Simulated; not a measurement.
All-electron atom: Cf III in [Rn] 5f7 6d1 7s2 (not the ground configuration).

Method: Dirac Kohn-Sham, LDA (Slater exchange, Perdew-Wang correlation), spin-unpolarised, spherical densities, point nucleus; open shells fill j = l - 1/2 first; computed with a radial shooting solver on a logarithmic mesh with Libxc functionals.

Energy parts (eV):
| part | energy |
|---|---|
| total | -900464.67 |
| kinetic | 1149932.02 |
| electron-nucleus | -2365804.36 |
| Hartree | 329610.86 |
| exchange-correlation | -14203.19 |

Orbitals (lengths in bohr, moments of r in powers of bohr; <r^-3> diverges for s and p1/2; r(max) is where P^2 peaks):
| orbital | occ. | eigenvalue (eV) | <r^4> | <r^-3> | r(max) | <r> |
|---|---|---|---|---|---|---|
| 1s1/2 | 2 | -135388.5 | 1.383e-07 | - | 0.007188 | 0.01237 |
| 2s1/2 | 2 | -25938.22 | 0.00001815 | - | 0.04391 | 0.05109 |
| 2p1/2 | 2 | -25055.74 | 0.00001019 | - | 0.03074 | 0.04100 |
| 2p3/2 | 4 | -19788.13 | 0.00002159 | 44540 | 0.04051 | 0.05210 |
| 3s1/2 | 2 | -6701.970 | 0.0006454 | - | 0.1245 | 0.1335 |
| 3p1/2 | 2 | -6302.227 | 0.0005413 | - | 0.1148 | 0.1250 |
| 3p3/2 | 4 | -5068.376 | 0.0009336 | 11360 | 0.1340 | 0.1449 |
| 3d3/2 | 4 | -4453.913 | 0.0005806 | 2035 | 0.1025 | 0.1244 |
| 3d5/2 | 6 | -4213.457 | 0.0006754 | 1505 | 0.1075 | 0.1301 |
| 4s1/2 | 2 | -1792.843 | 0.01270 | - | 0.2762 | 0.2885 |
| 4p1/2 | 2 | -1609.913 | 0.01273 | - | 0.2716 | 0.2859 |
| 4p3/2 | 4 | -1277.725 | 0.02072 | 3103 | 0.3083 | 0.3242 |
| 4d3/2 | 4 | -992.4601 | 0.02091 | 529.7 | 0.2950 | 0.3184 |
| 4d5/2 | 6 | -932.9339 | 0.02379 | 380.2 | 0.3052 | 0.3295 |
| 4f5/2 | 6 | -556.8225 | 0.02274 | 97.63 | 0.2554 | 0.3132 |
| 4f7/2 | 8 | -540.4997 | 0.02418 | 90.55 | 0.2598 | 0.3185 |
| 5s1/2 | 2 | -435.0907 | 0.2097 | - | 0.5637 | 0.5885 |
| 5p1/2 | 2 | -360.6121 | 0.2440 | - | 0.5763 | 0.6074 |
| 5p3/2 | 4 | -275.2965 | 0.4003 | 793.7 | 0.6498 | 0.6876 |
| 5d3/2 | 4 | -167.0168 | 0.6170 | 116.0 | 0.6900 | 0.7528 |
| 5d5/2 | 6 | -154.2323 | 0.7112 | 81.88 | 0.7131 | 0.7797 |
| 6s1/2 | 2 | -84.9813 | 4.496 | - | 1.169 | 1.263 |
| 6p1/2 | 2 | -61.8183 | 6.790 | - | 1.258 | 1.388 |
| 6p3/2 | 4 | -46.5288 | 12.48 | 135.9 | 1.449 | 1.613 |
| 5f5/2 | 6 | -35.5954 | 3.294 | 12.00 | 0.8459 | 1.055 |
| 5f7/2 | 1 | -33.6770 | 3.662 | 10.89 | 0.8617 | 1.080 |
| 6d3/2 | 1 | -20.5853 | 48.83 | 11.68 | 1.852 | 2.202 |
| 7s1/2 | 2 | -19.7998 | 136.8 | - | 2.710 | 2.974 |
| 6d5/2 | 0 | -19.3296 | 58.28 | 7.958 | 1.937 | 2.304 |

The highest occupied level is 7s1/2 at -19.800 eV. The density falls to 0.001 e/bohr^3 at r = 4.44 bohr. Summed over all electrons, <r^2> = 68.59 bohr^2, which gives a Langevin (diamagnetic) susceptibility term of -54.3 x 10^-6 cm^3/mol.

Timing: the calculation behind this took 0.22 s on one thread of Arm Neoverse V2. The host was shared with other jobs.
